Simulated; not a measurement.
Reactions of CH₆FNSiTe (`N[SiH2]C(F)[TeH]`).

Calculated with an electronic-structure code (gas phase, PBE0-D4/def2-TZVP geometries, no zero-point term in ΔE). CCSD(T)/CBS adds triple-zeta CCSD(T) − MP2 to the extrapolated MP2 energy (def2 sets, frozen cores). This one scheme is used for every species. DFT in def2-TZVPP. Elements past krypton have def2 core potentials. For Sb, Se, Te outer-core shells are correlated without core-valence functions, which leaves a few kJ/mol of doubt a bond. Scalar relativity is left out up to krypton. One conformer a species, not always the lowest.

| reaction | CCSD(T)/CBS(def2) (kJ/mol) |
| --- | --- |
| `N[SiH2]C(F)[TeH]` + `C[SiH](N)O` → `C[SiH](N)[TeH]` + `N[SiH2]C(O)F` | 70 |
| `N[SiH2]C(F)[TeH]` + `CC[SiH2]O` → `CC[SiH2][TeH]` + `N[SiH2]C(O)F` | 50 |
| `N[SiH2]C(F)[TeH]` + `C[SiH2]O` → `C[SiH2]O[SiH2]N` + `FC[TeH]` | ? |
| `N[SiH2]C(F)[TeH]` + `OC(O)[SiH3]` → `OC([SiH3])[TeH]` + `N[SiH2]C(O)F` | -7 |
| `N[SiH2]C(F)[TeH]` + `O[SiH](S)S` → `N[SiH2][SiH](O)S` + `FC(S)[TeH]` | 127 |
| `N[SiH2]C(F)[TeH]` + `O=C(S)[SeH]` → `N[SiH2]C(=O)[SeH]` + `FC(S)[TeH]` | ? |
| `N[SiH2]C(F)[TeH]` + `C=O` → `O=C[TeH]` + `N[SiH2]CF` | ? |
| `N[SiH2]C(F)[TeH]` + CH₃OH → `COC(F)[TeH]` + `N[SiH3]` | 47 |
| `N[SiH2]C(F)[TeH]` + stibine → `[SbH2][TeH]` + `N[SiH2]CF` | -102 |
| `N[SiH2]C(F)[TeH]` + `CC(=N)S` → `N=C(S)[TeH]` + `CC(F)[SiH2]N` | 20 |

Fill in the missing values. (An estimate is asked.)

The calculation gave: `N[SiH2]C(F)[TeH]` + `C[SiH2]O` → `C[SiH2]O[SiH2]N` + `FC[TeH]`: -127.9 kJ/mol; `N[SiH2]C(F)[TeH]` + `O=C(S)[SeH]` → `N[SiH2]C(=O)[SeH]` + `FC(S)[TeH]`: +28.7 kJ/mol; `N[SiH2]C(F)[TeH]` + `C=O` → `O=C[TeH]` + `N[SiH2]CF`: -16.5 kJ/mol.

Largest T1 diagnostic: 0.016, for `O=C[TeH]`.

Wall times of runs on species here (4 to 14 atoms): PBE0-D4/def2-TZVPP single point (27 runs), 0.35 to 7 s each on 2 to 4 threads; CCSD(T)/def2-TZVPP single point (27 runs), 1 s to 12 min each on 2 to 4 threads, plus one NVIDIA H100 GPU for one of the runs. They ran on various AMD EPYC, Arm Neoverse and Intel Xeon processors (where recorded). Some hosts and some GPUs were shared with other jobs. The program was a development build.
